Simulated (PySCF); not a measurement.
**Distorted geometries of Yb(HCOO)2**

Yb(HCOO)2 (singlet in the valence; each metal's 4f electrons, 14 of them, lie in its core potential, out of spins and levels). PySCF 2.14.0, RKS PBE, Yb lcecp-0-SVP with ECP60, O def2-SVP, C def2-SVP, H def2-SVP; non-relativistic Hamiltonian with scalar-relativistic core potentials where named; density fitting; no spin-orbit coupling. Relaxed geometry:

```xyz
9

Yb    0.0000    0.0000    0.0000
O     0.7966    0.7966    2.1253
O    -0.7966   -0.7966    2.1253
C     0.0000    0.0000    2.7214
H     0.0000    0.0000    3.8460
O     0.7966   -0.7966   -2.1253
O    -0.7966    0.7966   -2.1253
C     0.0000    0.0000   -2.7214
H     0.0000    0.0000   -3.8460
```

**Question.** Order these distorted geometries by energy above the relaxed one, lowest first.
A.
```xyz
9

Yb    0.0290    0.0083   -0.0538
O     0.7840    0.7644    2.1605
O    -0.7891   -0.8121    2.1946
C     0.0197   -0.0075    2.7121
H     0.0224    0.0104    3.8032
O     0.7324   -0.7895   -2.0981
O    -0.7819    0.7689   -2.1249
C    -0.0191    0.0264   -2.7456
H     0.0026    0.0307   -3.8479
```
B.
```xyz
9

Yb   -0.0009   -0.0225   -0.0248
O     0.8291    0.8108    2.0771
O    -0.7918   -0.7832    2.1526
C    -0.0360   -0.0114    2.7313
H     0.0036    0.0075    3.8449
O     0.7941   -0.8277   -2.0823
O    -0.8128    0.7935   -2.1439
C     0.0067    0.0241   -2.7273
H     0.0080    0.0088   -3.8277
```
C.
```xyz
9

Yb   -0.0027    0.0638    0.0927
O     0.6566    1.0204    2.2576
O    -0.9743   -0.8885    1.9138
C     0.1902   -0.1391    3.0633
H     0.0129   -0.1249    4.0312
O     0.5838   -0.6982   -2.1681
O    -0.5258    0.5334   -2.3368
C    -0.0786    0.1686   -3.0959
H     0.1379    0.0646   -3.7578
```

**Answer.** B (0.30 eV), A (0.35 eV), C (22.84 eV).

**Question.** Which forces (eV/Å) act in the one that lies 0.35 eV up?

**Answer.** 
```
Yb  -0.17 -0.09  1.26
O    2.38  2.33 -2.50
O   -0.73 -0.80 -1.59
C   -1.54 -1.39  2.15
H    0.01 -0.03  1.38
O    0.73 -0.55 -1.00
O   -2.15  2.32  0.45
C    1.37 -1.80  0.50
H    0.10  0.01 -0.64
```
Forces carry noise of the integration grid, about 0.01 to 0.03 eV/Å.

An lcecp potential fixes the number of 4f electrons, so in runs with it no electron can move into or out of that shell.

Timing: 4 timed runs behind this (inputs of 9 atoms) took 12 s to 3.1 min of wall time each, on 2 threads of Arm Neoverse N1. The hosts were shared with other jobs.
